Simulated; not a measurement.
`BB[SiH2]C` + HBr → `BBBr` + `C[SiH3]` at 500 K and 1 bar (cleavage of the B–Si bond).

Program: an electronic-structure code. Geometries: PBE0-D4/def2-TZVP. ΔE: electronic, gas phase. CCSD(T)/CBS is the MP2 limit (def2-TZVPP, def2-QZVPP) plus CCSD(T) − MP2 in def2-TZVPP, frozen cores. This one scheme is used for every species. For Br outer-core shells are correlated without core-valence functions, which leaves a few kJ/mol of doubt a bond. Scalar relativity is left out up to krypton. One conformer a species, not always the lowest.

| species | CCSD(T)/CBS energy (Eh) | H − E (kJ/mol) | S (J/(mol·K)) |
| --- | --- | --- | --- |
| `BB[SiH2]C` | -381.47767 | 274.0 | 424.8 |
| HBr | -2573.91920 | 30.5 | 213.7 |
| `BBBr` | -2624.69394 | 115.3 | 332.3 |
| `C[SiH3]` | -330.73916 | 189.7 | 296.8 |

H − E and S are ideal-gas, rigid-rotor, harmonic terms from PBE0-D4/def2-TZVP, for one conformer and one mirror image of each species. 1 Eh = 2625.50 kJ/mol, R = 8.31446 J/(mol·K).

Q: By hand: ΔE, ΔH, ΔS and ΔG.

A: ΔE = (-2624.69394) + (-330.73916) − (-381.47767) − (-2573.91920) = -0.03623 Eh = -95.1 kJ/mol. Δ(H − E) = 115.3 + 189.7 − 274.0 − 30.5 = 0.5, so ΔH = -94.6 kJ/mol. ΔS = 332.3 + 296.8 − 424.8 − 213.7 = -9.4 J/(mol·K). ΔG = -94.6 − 500 × (-9.4)/1000 = -89.9 kJ/mol.

Q: By hand: the equilibrium constant, and the temperature at which ΔG would vanish if ΔH and ΔS stayed fixed.

A: log₁₀ K = −ΔG/(RT ln 10) = 9.4. ΔG = 0 at ΔH/ΔS = 10064 K, far beyond where these terms or the molecules hold.

The number of gas molecules stays the same, so ΔS is small and ΔH decides. A doubt of 5 kJ/mol in ΔE shifts log₁₀ K by 0.5 here. Other conformers and mirror images would add mixing entropy, several J/(mol·K) or more a flexible species. Modes under 60 cm⁻¹, often nearly free rotors, make the harmonic entropy too high. These are equilibria of isolated gas molecules and say nothing of rates. Largest T1 diagnostic: 0.013 (customary marks: 0.02 for closed shells, 0.045 for open ones).

Wall-clock times of runs on species here (2 to 12 atoms): PBE0-D4/def2-TZVPP single point (4 runs), 0.5 to 4.3 s each on 2 to 4 threads; CCSD(T)/def2-QZVPP single point, 6.5 s on 2 threads; PBE0-D4/def2-TZVP relaxation (4 runs), 2.5 s to 1.8 min each on 2 to 4 threads; CCSD(T)/def2-TZVPP single point (4 runs), 0.89 s to 10 min each on 2 to 4 threads; MP2/def2-QZVPP single point (2 runs), 11 to 37 s each on 2 threads; PBE0-D4/def2-TZVP vibrational analysis (4 runs), 3.5 s to 3.5 min each on 2 to 4 threads. They ran on various AMD EPYC and Arm Neoverse processors. The hosts were shared, and the program was a development build.
